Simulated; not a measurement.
An input meant for WS2(OMe)2 (C₂H₆O₂S₂W) (charge 0, singlet; atoms displaced at random, 0.15 Å in each coordinate).

```yaml
crystal:
  periodic: [false, false, false]
  atoms:
    - {symbol: W, position_ang: [0.542336, -0.011158, 0.376728]}
    - {symbol: S, position_ang: [0.538282, 0.180524, 2.487221]}
    - {symbol: S, position_ang: [2.347890, -0.208980, -0.371221]}
    - {symbol: O, position_ang: [-0.405744, 1.757153, -0.583877]}
    - {symbol: C, position_ang: [-0.298929, 2.805699, -0.299987]}
    - {symbol: H, position_ang: [-0.486843, 3.112062, 0.782056]}
    - {symbol: H, position_ang: [-1.001613, 3.310244, -0.908586]}
    - {symbol: H, position_ang: [0.665632, 3.003215, -0.636966]}
    - {symbol: O, position_ang: [-0.178716, -1.693171, -0.307251]}
    - {symbol: C, position_ang: [-0.235659, -3.010521, -0.175214]}
    - {symbol: H, position_ang: [0.543555, -3.256227, -0.696147]}
    - {symbol: H, position_ang: [-1.266687, -3.153857, -0.943160]}
    - {symbol: H, position_ang: [-0.366666, -3.276108, 0.577995]}
basis:
  gaussian: {orbitals: def2-SVPD, nuclear_model: gaussian}
magnetization: {spin_polarized: true, initial_magnetization: 1}
hamiltonian: {xc: {name: wB97X-V}}
scf: {omitted_lower_state_checks: [starts]}
output: {forces: true}
```

```sh
$ dft run in.yaml --threads 4 --pin off --events-out ev --progress --plain --max-ram 8704MiB
```

Shortened log:

```
Error: a molecule whose nuclei and cores have a total charge of 80 cannot have a net charge of 0 together with 1 unpaired electrons
```

In this input the number of unpaired electrons doesn't fit the electron count. The input was rejected before any iteration.

Time and hardware: the calculation behind this (13 atoms in its input) lasted 0.05 s of wall time on 4 threads of Intel Xeon Platinum 8259CL. The host was shared with other jobs. The program was a development build.
